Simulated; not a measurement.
Reactions of AlFH₄SSi (`F[SiH2][S][AlH2]`).

Calculated with an electronic-structure code (gas phase, PBE0-D4/def2-TZVP geometries, no zero-point term in ΔE). CCSD(T)/CBS is the MP2 limit (def2-TZVPP, def2-QZVPP) plus CCSD(T) − MP2 in def2-TZVPP, frozen cores. This one scheme is used for every species. Functionals use def2-TZVPP. B3LYP here is the variant with VWN-RPA as its local correlation; programs differ in this. Each species was taken in one conformer, which may not be the lowest.

```
                                                                  reaction  PBE-D4 (kJ/mol)  CCSD/CBS(def2) (kJ/mol)  B3LYP-D4 (kJ/mol)  ωB97X-V (kJ/mol)
                    `F[SiH2][S][AlH2]` + `SS` → `F[SiH2]SS` + `[AlH2][SH]`                5                        9                  8                 9
                      `F[SiH2][S][AlH2]` + CH₄ → `C[SiH2]F` + `[AlH2][SH]`               72                       69                 70                68
    `F[SiH2][S][AlH2]` + `F[SiH](F)S` → `F[SiH2]S[SiH](F)F` + `[AlH2][SH]`                1                        3                  0                 2
        `F[SiH2][S][AlH2]` + `O[SiH2]F` → `F[SiH2]O[SiH2]F` + `[AlH2][SH]`              -40                      -61                -60               -56
      `F[SiH2][S][AlH2]` + `CO[SiH2]N` → `CO[SiH2]N[SiH2]F` + `[AlH2][SH]`                3                       -8                 -7                -5
`F[SiH2][S][AlH2]` + `O[Si](O)(O)O` → `O[Si](O)(O)O[SiH2]F` + `[AlH2][SH]`              -42                      -60                -61               -56
```

Q: Give the CCSD(T)/CBS values in the same order. (Estimate.)

A: The calculation gave: 8, 71, 3, -56, -6, -56 kJ/mol.

Largest T1 diagnostic: 0.012, for `F[SiH2]S[SiH](F)F`.

Wall-clock times of runs on species here (4 to 14 atoms): PBE-D4/def2-TZVPP single point (14 runs), 0.3 to 14 s each on 2 to 4 threads, plus one NVIDIA H100 GPU for 2 of the runs; PBE0-D4/def2-TZVP vibrational analysis (11 runs), 1.7 s to 4.1 min each on 2 to 4 threads. They ran on various AMD EPYC, Arm Neoverse and Intel Xeon processors (where recorded). Some hosts and some GPUs were shared, so the times are rough. The program was a development build.
